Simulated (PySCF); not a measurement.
# Where the electron goes

Cu(py)(SH), C5H6CuNS (singlet state).
Geometry (PBE0-D3(BJ)/def2-SVP, Å), atoms numbered from 1 in this order:
```
atom  x, y, z in Å
Cu1   -0.0677   -0.1625   -2.4418
N2     0.0252   -0.0961   -0.5241
C3     0.5904   -1.0976    0.1682
C4     0.6728   -1.0929    1.5548
C5     0.1495   -0.0095    2.2565
C6    -0.4365    1.0302    1.5383
C7    -0.4778    0.9483    0.1524
H8     0.9878   -1.9297   -0.4179
H9     1.1423   -1.9319    2.0711
H10    0.1975    0.0240    3.3472
H11   -0.8603    1.9009    2.0414
H12   -0.9285    1.7433   -0.4466
S13   -0.1698   -0.2699   -4.5755
H14   -0.8445    0.8995   -4.6806
```

Computed with PySCF 2.14.0, density-fitted response routines, TDDFT CAM-B3LYP/def2-SVPD, vertical, gas phase, core orbitals frozen in the response.

Frontier orbitals with the atoms that hold most of them (Löwdin shares over 4%, at most four atoms; ? is withheld):

```json
{"orbital": "LUMO+2", "ε (eV)": "0.47", "atoms": "Cu1 36%, C6 8%, C4 8%, C5 7%"}
{"orbital": "LUMO+1", "ε (eV)": "-0.54", "atoms": "C6 19%, C4 19%, C3 18%, C7 18%"}
{"orbital": "LUMO", "ε (eV)": "-1.16", "atoms": "C5 24%, N2 22%, C7 12%, C3 12%"}
{"orbital": "HOMO", "ε (eV)": "-6.64", "atoms": "?"}
{"orbital": "HOMO-1", "ε (eV)": "-7.61", "atoms": "?"}
{"orbital": "HOMO-2", "ε (eV)": "-8.71", "atoms": "Cu1 62%, S13 25%, N2 5%"}
{"orbital": "HOMO-3", "ε (eV)": "-9.01", "atoms": "Cu1 99%"}
```

Problem. Which atoms hold the HOMO, and with what shares?

Solution. S13 (bonded to Cu and H) 76%; Cu1 (bonded to N and S) 15%; H14 (bonded to S) 8%.

Problem. Give the leading atoms of the HOMO-1.

Solution. S13 (bonded to Cu and H) 50%; Cu1 (bonded to N and S) 41%; H14 (bonded to S) 6%.

Problem. The HOMO–LUMO gap is 5.48 eV. Where does the response calculation put the lowest singlet, and from which orbitals?

Solution. S1 is at 3.53 eV (f = 0.081), 1.95 eV below the gap, made of HOMO→LUMO (95%). Without the coupling terms of the response equations the lowest excitation would equal the gap.

Problem. Give energy, strength and leading configuration of S1, S2, S3 and S5, and follow the Löwdin shares of the leading atoms from the occupied to the empty orbital.

Solution. 
- S1 (3.53 eV, f 0.081), HOMO→LUMO (95%): S13 76% → at most 12%, Cu1 15% → at most 12%, C5 at most 2% → 24%, N2 at most 2% → 22%; the Löwdin share of copper is 15% in HOMO and at most 12% in LUMO
- S2 (3.86 eV, f 0.0010), HOMO-1→LUMO (79%): S13 50% → at most 12%, Cu1 41% → at most 12%, C5 at most 4% → 24%, N2 at most 4% → 22%; the Löwdin share of copper is 41% in HOMO-1 and at most 12% in LUMO
- S3 (4.19 eV, f 0.0003), HOMO→LUMO+1 (96%): S13 76% → at most 18%, Cu1 15% → at most 18%, C6 at most 2% → 19%, C4 at most 2% → 19%; the Löwdin share of copper is 15% in HOMO and at most 18% in LUMO+1
- S5 (4.73 eV, f 0.0000), HOMO-1→LUMO+1 (75%): S13 50% → at most 18%, Cu1 41% → at most 18%, C6 at most 4% → 19%, C4 at most 4% → 19%; the Löwdin share of copper is 41% in HOMO-1 and at most 18% in LUMO+1

Run time: the TDDFT CAM-B3LYP/def2-SVPD run behind this (14 atoms in its input) took 3.7 min of wall time on one thread of Intel Xeon at 2.5 GHz, with a peak memory of 1.2 GiB. The host was shared, so the time is rough.
